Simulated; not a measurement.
```xyz
11

O     2.517   -0.311   -0.237
Si    1.285    0.526    0.426
Cl    1.225    0.254    2.464
C    -0.345    0.005   -0.203
C    -1.095   -0.725   -0.970
C    -1.852    0.183   -0.083
H     2.531   -1.263   -0.127
H     1.556    1.949    0.158
H    -1.152   -1.488   -1.728
H    -2.309    1.083   -0.494
H    -2.361   -0.215    0.793
```

Charge 0, multiplicity 1.

**Question.** List the PBE0/def2-TZVPP orbital energies in eV. (An estimate is asked.)

**Answer.** Computed: Occupied: -2767.25, -1804.04, -523.11, -279.12, -278.77, -278.64, -259.12, -197.39, -197.27, -197.26, -146.19, -100.90, -100.85, -100.81, -28.61, -24.82, -23.03, -17.22, -16.63, -15.52, -14.25, -12.69, -12.29, -11.52, -10.58, -10.26, -9.97, -9.24, -9.08, -8.30, -7.60. Lowest empty: -0.96, 0.38, 1.44, 1.88, 2.19, 2.23, 2.58, 2.72.
